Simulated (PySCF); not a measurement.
CH₂NO (SMILES [NH]C=O), doublet, at a GFN2-xTB geometry; M062X/6-31G** run with PySCF.

This input is right and runs as meant.

Input for PySCF:
```python
from pyscf import gto, scf, dft

mol = gto.Mole()
mol.atom = '''
    N     0.85986699   -0.69343707   -0.05411226
    C    -0.35523167   -0.27922787    0.06401295
    O    -0.54050716    0.94259611   -0.00329871
    H     1.58424477    0.00217596   -0.19394028
    H    -1.14786635   -1.01351809    0.21503810
'''
mol.basis = '6-31g**'
mol.spin = 1
mol.verbose = 4
mol.build()

mf = dft.UKS(mol)
mf.xc = 'm062x'
mf.kernel()
```

It converges to -169.11273 Eh.

Edit:
```diff
 mol.spin = 1
+mol.max_memory = 4
 mol.build()
```

**Question.** What happens when this is run?

**Answer.** max_memory was typed in GB, but PySCF reads MB. The program accepts it and gives the same energy as the correct input, -169.11273 Eh, so here the slip does no harm.

Edit:
```diff
 mf.xc = 'm062x'
+mf.max_cycles = 200
+mf.conv_tol = 1e-2
 mf.kernel()
```

**Question.** What does the program do after this edit?

**Answer.** mf.max_cycles is no attribute (max_cycle is), and conv_tol is loose. The run ends without an error, but with the wrong result: -169.10534 Eh against -169.11273 Eh for the correct input (4.64 kcal/mol).

Edit:
```diff
 mol.atom = '''
-    N     0.85986699   -0.69343707   -0.05411226
-    C    -0.35523167   -0.27922787    0.06401295
-    O    -0.54050716    0.94259611   -0.00329871
-    H     1.58424477    0.00217596   -0.19394028
-    H    -1.14786635   -1.01351809    0.21503810
+N     1.62491311   -1.31040615   -0.10225735
+C    -0.67129057   -0.52766420    0.12096694
+O    -1.02141050    1.78124849   -0.00623366
+H     2.99378873    0.00411197   -0.36649401
+H    -2.16915303   -1.91527161    0.40636312
 '''
```

**Question.** What does the program do after this edit?

**Answer.** Coordinates in bohr were typed where the program reads ångström. The run ends without an error, but with the wrong result: -168.41624 Eh against -169.11273 Eh for the correct input (437.1 kcal/mol). Signs: nuclear repulsion 34.69 Eh in place of 65.55 Eh; <S^2> 2.71 in place of 0.76.
